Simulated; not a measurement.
Reactions of `OC1BC1`.

Computed with an electronic-structure code on PBE0-D4/def2-TZVP structures; ΔE is electronic, products minus reactants. CCSD(T)/CBS is the MP2 limit (def2-TZVPP, def2-QZVPP) plus CCSD(T) − MP2 in def2-TZVPP, frozen cores. This one scheme is used for every species, atoms too. Functionals use def2-TZVPP. B3LYP here is the variant with VWN-RPA as its local correlation; programs differ in this. No spin–orbit coupling; open shells (•) take unrestricted orbitals. Spin–orbit coupling would lower the free atoms: a little for B, C, O. Bonds to Br are less sure, by a few kJ/mol each and by 10 to 20 or more in all where they break to atoms, as the def2 sets lack core-valence functions. Scalar relativity is left out up to krypton. Each species was taken in one conformer, which may not be the lowest.

| reaction | CCSD(T)/CBS(def2) (kJ/mol) |
| --- | --- |
| `OC1BC1` + `BN` → `NBC1BC1` + H₂O | -134 |
| `OC1BC1` → `B/C=C/O` | ? |
| `OC1BC1` → `CC1BO1` | ? |
| `OC1BC1` + HBr → `BrC1BC1` + H₂O | -50 |
| `OC1BC1` → `BC1CO1` | -11 |
| `OC1BC1` → B• + 2 C• + 5 H• + O• | 3425 |
| `OC1BC1` → `BC(=C)O` | -96 |

Fill in the missing values. (Estimate.)

The program gave: `OC1BC1` → `B/C=C/O`: -123.6 kJ/mol; `OC1BC1` → `CC1BO1`: -180.5 kJ/mol.

Largest T1 diagnostic: 0.015, for `CC1BO1`.

Wall times of runs on species here (2 to 12 atoms): PBE0-D4/def2-TZVPP single point (10 runs), 0.2 to 15 s each on 2 to 4 threads; PBE0-D4/def2-TZVP vibrational analysis (8 runs), 0.8 s to 6.5 min each on 2 threads. They ran on various AMD EPYC, Arm Neoverse and Intel Xeon processors (where recorded). Some hosts were shared, and the program was a development build.
